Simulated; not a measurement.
Two members of one family (Oligo(phenylene ethynylene)), computed with an electronic-structure code in the gas phase. Binding counts from free atoms in the multiplicity of their measured ground term, without zero-point energy. The structures are stationary points that may keep the symmetry of their start.

First: C#Cc1ccc(C#Cc2ccc(C#Cc3ccc(C#Cc4ccc(C#Cc5ccc(C#Cc6ccc(C#Cc7ccccc7)cc6)cc5)cc4)cc3)cc2)cc1 (singlet, charge 0, PBE-D4/def2-SVP geometry).

```xyz
86

C    -8.238   19.925   11.088
C    -7.813   18.925   10.517
C    -7.319   17.762    9.854
C    -7.045   17.784    8.462
C    -6.563   16.649    7.813
C    -6.333   15.443    8.531
C    -5.843   14.286    7.871
C    -5.416   13.279    7.299
C    -4.926   12.120    6.642
C    -4.645   10.934    7.373
C    -4.164    9.797    6.729
C    -3.942    9.793    5.325
C    -3.453    8.634    4.670
C    -3.029    7.622    4.103
C    -2.543    6.458    3.455
C    -2.403    6.415    2.041
C    -1.928    5.271    1.405
C    -1.570    4.117    2.154
C    -1.089    2.949    1.507
C    -0.671    1.931    0.947
C    -0.194    0.759    0.307
C     0.273   -0.348    1.069
C     0.740   -1.500    0.441
C     0.761   -1.599   -0.977
C     1.233   -2.776   -1.616
C     1.642   -3.800   -2.168
C     2.110   -4.980   -2.802
C     2.044   -5.125   -4.215
C     2.499   -6.284   -4.836
C     3.043   -7.353   -4.074
C     3.506   -8.537   -4.706
C     3.906   -9.568   -5.255
C     4.364  -10.753   -5.886
C     4.258  -10.917   -7.294
C     4.706  -12.082   -7.912
C     5.283  -13.136   -7.152
C     5.740  -14.323   -7.783
C     6.136  -15.355   -8.330
C     6.592  -16.545   -8.962
C     6.457  -16.718  -10.365
C     6.907  -17.890  -10.980
C     7.497  -18.911  -10.218
C     7.636  -18.753   -8.828
C     7.189  -17.585   -8.202
C     5.391  -12.969   -5.744
C     4.943  -11.806   -5.126
C     3.111   -7.209   -2.661
C     2.653   -6.050   -2.040
C     0.295   -0.493   -1.739
C    -0.170    0.660   -1.111
C    -1.709    4.160    3.568
C    -2.185    5.302    4.204
C    -4.223   10.980    4.594
C    -4.703   12.117    5.237
C    -6.608   15.424    9.926
C    -7.091   16.560   10.573
H    -8.612   20.805   11.591
H    -7.219   18.712    7.897
H    -6.354   16.675    6.733
H    -4.813   10.924    8.460
H    -3.949    8.884    7.305
H    -2.675    7.302    1.450
H    -1.825    5.249    0.310
H     0.260   -0.283    2.167
H     1.099   -2.349    1.041
H     1.625   -4.304   -4.816
H     2.442   -6.385   -5.929
H     3.813  -10.110   -7.892
H     4.617  -12.199   -9.002
H     5.994  -15.915  -10.958
H     6.795  -18.010  -12.069
H     7.849  -19.833  -10.706
H     8.098  -19.550   -8.226
H     7.296  -17.457   -7.114
H     5.836  -13.778   -5.145
H     5.032  -11.690   -4.036
H     3.530   -8.030   -2.060
H     2.710   -5.950   -0.946
H     0.307   -0.559   -2.836
H    -0.527    1.510   -1.711
H    -1.435    3.272    4.158
H    -2.291    5.325    5.298
H    -4.054   10.989    3.507
H    -4.915   13.030    4.662
H    -6.435   14.496   10.491
H    -7.300   16.534   11.653
```

```json
{"level": "PBE-D4/def2-SVP", "HOMO (eV)": "-4.93", "LUMO (eV)": "-3.17", "gap (eV)": "1.77", "binding per atom (eV)": "5.86"}
{"level": "PBE0-D4/def2-SVP", "HOMO (eV)": "-5.70", "LUMO (eV)": "-2.62", "gap (eV)": "3.08", "binding per atom (eV)": "5.72"}
```

Second: C64H34 (singlet, charge 0, PBE-D4/def2-SVP geometry).

```xyz
98

C   -13.414  -22.786   -7.944
C   -12.742  -21.807   -7.638
C   -11.960  -20.668   -7.282
C   -11.465  -19.788   -8.280
C   -10.702  -18.675   -7.931
C   -10.402  -18.395   -6.571
C    -9.628  -17.259   -6.214
C    -8.957  -16.272   -5.903
C    -8.190  -15.134   -5.539
C    -7.679  -14.252   -6.531
C    -6.931  -13.134   -6.172
C    -6.662  -12.844   -4.806
C    -5.909  -11.699   -4.438
C    -5.261  -10.701   -4.111
C    -4.528   -9.549   -3.725
C    -4.310   -9.255   -2.350
C    -3.603   -8.119   -1.966
C    -3.080   -7.223   -2.939
C    -2.375   -6.059   -2.543
C    -1.774   -5.041   -2.188
C    -1.100   -3.866   -1.763
C    -0.542   -2.960   -2.705
C     0.103   -1.799   -2.285
C     0.218   -1.491   -0.901
C     0.855   -0.300   -0.467
C     1.393    0.740   -0.075
C     1.989    1.940    0.390
C     2.614    2.847   -0.509
C     3.184    4.031   -0.047
C     3.151    4.365    1.334
C     3.710    5.580    1.807
C     4.181    6.640    2.231
C     4.703    7.860    2.731
C     5.398    8.764    1.881
C     5.897    9.966    2.374
C     5.723   10.323    3.740
C     6.218   11.553    4.244
C     6.637   12.625    4.690
C     7.108   13.858    5.210
C     7.850   14.759    4.397
C     8.305   15.972    4.910
C     8.039   16.341    6.256
C     8.497   17.578    6.778
C     8.892   18.655    7.233
C     9.344   19.898    7.760
C     9.013   20.285    9.085
C     9.458   21.508    9.598
C    10.240   22.367    8.806
C    10.575   21.994    7.493
C    10.135   20.774    6.970
C     7.300   15.438    7.069
C     6.845   14.225    6.559
C     5.033    9.416    4.592
C     4.535    8.213    4.098
C     2.533    3.455    2.234
C     1.966    2.269    1.773
C    -0.333   -2.402    0.041
C    -0.976   -3.562   -0.380
C    -3.293   -7.520   -4.313
C    -4.000   -8.656   -4.697
C    -7.171  -13.727   -3.815
C    -7.917  -14.846   -4.174
C   -10.899  -19.278   -5.573
C   -11.662  -20.391   -5.922
H   -14.007  -23.649   -8.214
H   -11.691  -19.995   -9.336
H   -10.323  -17.998   -8.712
H    -7.882  -14.465   -7.590
H    -6.542  -12.458   -6.948
H    -4.712   -9.940   -1.589
H    -3.444   -7.901   -0.901
H    -0.629   -3.184   -3.778
H     0.527   -1.104   -3.023
H     2.641    2.602   -1.581
H     3.661    4.727   -0.753
H     5.536    8.502    0.822
H     6.431   10.658    1.707
H     8.060   14.485    3.353
H     8.877   16.661    4.271
H     8.400   19.609    9.702
H     9.193   21.795   10.626
H    10.588   23.328    9.214
H    11.188   22.663    6.870
H    10.395   20.479    5.943
H     7.088   15.712    8.113
H     6.273   13.536    7.197
H     4.892    9.680    5.650
H     4.001    7.522    4.766
H     2.503    3.701    3.305
H     1.487    1.575    2.478
H    -0.248   -2.175    1.113
H    -1.401   -4.257    0.358
H    -2.891   -6.836   -5.075
H    -4.161   -8.874   -5.763
H    -6.968  -13.515   -2.756
H    -8.307  -15.523   -3.399
H   -10.674  -19.071   -4.516
H   -12.042  -21.067   -5.142
```

Task: Estimate the same table for the second.

Result: 
| level | HOMO (eV) | LUMO (eV) | gap (eV) | binding per atom (eV) |
| --- | --- | --- | --- | --- |
| PBE-D4/def2-SVP | -4.92 | -3.19 | 1.73 | 5.87 |
| PBE0-D4/def2-SVP | -5.68 | -2.65 | 3.03 | 5.73 |

Cost: 13 timed runs behind this (inputs of 86 to 98 atoms) needed 7.5 s to 2.7 min of wall time each (median 12 s), on one NVIDIA H100 GPU, with 4 to 11 threads of AMD EPYC 7R13. For example: PBE-D4/def2-SVP single point (5 runs), 7.5 to 12 s each; PBE0-D4/def2-SVP single point (5 runs), 10 to 37 s each; PBE-D4/def2-SVP relaxation (2 runs), 2.2 to 2.7 min each. Launch command of the longest: `dft run in.yaml --threads 11 --pin off --events-out ev --progress --plain --max-ram 174080MiB --backend cuda --devices 0, --max-vram 75GiB`. Each time covers all that its run computed. The hosts and some GPUs were shared with other jobs. The program was a development build.
